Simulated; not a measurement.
Species: decaborane(14), B10H14 (charge 0, multiplicity 1), formula H14B10.

Task: How many basis functions does frozen-core CCSD(T)/def2-SVP // B3LYP-D3(BJ)/def2-SVP use, how many core orbitals are frozen, and how many electrons are correlated?

Result: 210 basis functions and 10 frozen orbitals, which leaves 44 correlated electrons. Core time is of the order of minutes.
